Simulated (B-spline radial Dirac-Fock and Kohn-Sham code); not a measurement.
## Electron momentum distribution of Cf³⁹⁺: Compton profiles

System: californium as Cf³⁹⁺ in the configuration 1s2 2s2 2p6 3s2 3p6 3d10 4s2 4p6 4d10 4f13.

The run's input, task.json:

```json
{"items": [{
  "Z": 98,
  "q": 39,
  "cfg": [[1, 0, 2], [2, 0, 2], [2, 1, 6], [3, 0, 2], [3, 1, 6], [3, 2, 10], [4, 0, 2], [4, 1, 6], [4, 2, 10], [4, 3, 13]],
  "A": 251,
  "rrms": 5.8435,
  "do": ["scatter"],
  "s": [0.0, 0.09, 0.11, 0.13, 0.16, 0.19, 0.23, 0.28, 0.35, 0.42, 0.51, 0.62, 0.75, 0.91, 1.11, 1.34, 1.63, 1.98, 2.4, 2.91, 3.54, 4.29, 5.21],
  "pz": [0, 0.1, 0.2, 0.3, 0.4, 0.5, 0.6, 0.8, 1.0, 1.2, 1.4, 1.6, 1.8, 2.0, 2.5, 3.0, 4.0, 5.0, 7.0, 10.0, 15.0, 20.0, 30.0, 40.0, 60.0, 100.0],
  "hv_scatter": [1000, 8047.8, 17479.3, 20000, 30000, 50000, 200000, 1000000]
}]}
```

Command: `python xray_run.py task.json out`

Calculated with an atomic code on a B-spline grid, using the impulse approximation on Dirac-Fock densities. pz is in atomic units of momentum; subshell profiles are per electron, for a selection of subshells; open shells are spread over both j values by their weights.

```csv
pz,J total,J 3d5/2,J 4s1/2,J 4f7/2
0,2.322,0.0232,0.101,0.0400
0.6,2.318,0.0232,0.0990,0.0400
0.8,2.314,0.0232,0.0974,0.0400
1,2.309,0.0232,0.0955,0.0400
1.2,2.303,0.0232,0.0931,0.0400
1.4,2.296,0.0232,0.0905,0.0400
1.6,2.288,0.0232,0.0875,0.0400
1.8,2.279,0.0232,0.0842,0.0400
2,2.269,0.0232,0.0807,0.0400
2.5,2.237,0.0232,0.0713,0.0400
3,2.198,0.0232,0.0613,0.0400
4,2.093,0.0232,0.0423,0.0399
5,1.956,0.0232,0.0274,0.0394
7,1.611,0.0230,0.0132,0.0364
10,1.093,0.0219,0.0112,0.0262
15,0.5740,0.0175,0.00536,0.00991
20,0.3345,0.0116,0.00147,0.00305
30,0.1379,0.00358,0.00100,0.000284
40,0.06750,0.000965,0.000381,3.31e-05
60,0.02258,8.20e-05,4.00e-05,< 1e-6
100,0.005583,1.77e-06,2.72e-05,< 1e-6
```

J(0) = 2.322. The 4d5/2 subshell gives the largest part, 14 %.

Mean momentum ⟨p⟩ by subshell (a.u.): 1s1/2 127, 2s1/2 44.9, 2p1/2 57.9, 2p3/2 44.6, 3s1/2 22.0, 3p1/2 26.1, 3p3/2 22.2, 3d3/2 26.6, 3d5/2 25.5, 4s1/2 12.0, 4p1/2 13.6, 4p3/2 12.1, 4d3/2 13.6, 4d5/2 13.2, 4f5/2 14.7, 4f7/2 14.5.
